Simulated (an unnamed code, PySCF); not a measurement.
Gas-phase reaction (SMILES): [SiH3]CC[SiH3] -> [SiH3] (SiH3) + [CH2]C[SiH3]; the C-Si bond at the site shown breaks (other sites are not compared here).

Geometries: B3LYP-D3(BJ)/def2-TZVP minima from the unnamed code, one conformer each, not searched for the lowest. Cores are frozen in the correlated levels unless marked. Open shells are spin-unrestricted. No spin-orbit coupling. Non-relativistic. CBS marks a two-point X^-3 extrapolation of the correlation energy; Hartree-Fock from the larger set. Thermal terms are rigid-rotor harmonic-oscillator values from B3LYP-D3(BJ) frequencies (unnamed code or PySCF) at 298.15 K and 1 atm. 1 Eh = 627.5095 kcal/mol.

```json
[
 {"species": "[SiH3]CC[SiH3]", "E, CCSD(T)/CBS(cc-pV(T+d)Z,cc-pV(Q+d)Z) (unnamed code) (Eh)": "-660.25770", "E, PBE-D3(BJ)/def2-TZVPD (unnamed code + dftd3) (Eh)": "-660.82744", "H - E (Eh)": "0.11341"},
 {"species": "[SiH3] (SiH3)", "E, CCSD(T)/CBS(cc-pV(T+d)Z,cc-pV(Q+d)Z) (unnamed code) (Eh)": "-290.80393", "E, PBE-D3(BJ)/def2-TZVPD (unnamed code + dftd3) (Eh)": "-291.07783", "H - E (Eh)": "0.02515"},
 {"species": "[CH2]C[SiH3]", "E, CCSD(T)/CBS(cc-pV(T+d)Z,cc-pV(Q+d)Z) (unnamed code) (Eh)": "-369.31503", "E, PBE-D3(BJ)/def2-TZVPD (unnamed code + dftd3) (Eh)": "-369.61847", "H - E (Eh)": "0.08178"}
]
```

Question: Work out ΔE and ΔH at 298.15 K at the first level, then ΔH at the second.

Answer: 
1. ΔE = [(-290.80393) + (-369.31503)] - [(-660.25770)] = 0.13874 Eh = 87.1 kcal/mol at CCSD(T)/CBS(cc-pV(T+d)Z,cc-pV(Q+d)Z).
2. The terms H - E add up to -0.00648 Eh, so ΔH = (0.13874 + (-0.00648))×627.5095 = 83.0 kcal/mol.
3. At PBE-D3(BJ)/def2-TZVPD the same steps give ΔE = 82.3 and ΔH = 78.2 kcal/mol, a shift of -4.8 from the first level.
4. These values are not checked against measurement here, since the tables used lack a sound gas-phase enthalpy of formation for at least one species.
